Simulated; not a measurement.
The neptunium ion Np+, configuration [Rn] 5f4 6d1 7s1. Method: scalar-relativistic Kohn-Sham, Slater X-alpha with alpha = 0.844, spin-polarised, spherical densities, point nucleus; open shells are filled with parallel spins first (spin-orbit coupling, left out, can overturn this in heavy ions); computed with a radial shooting solver on a logarithmic mesh with Libxc functionals.

X-ray form factor f0, the Fourier transform of the density (f0(0) = 92):

sin(theta)/lambda (1/angstrom),f0 (electrons)
0.05,90.689
0.1,87.313
0.15,82.940
0.2,78.331
0.25,73.846
0.3,69.640
0.4,62.272
0.5,56.160
0.6,50.959
0.8,42.488
1,36.018
1.25,29.798
1.5,24.845
2,17.970

Cost: the run behind this took 0.36 s of wall time on one thread (processor not recorded).
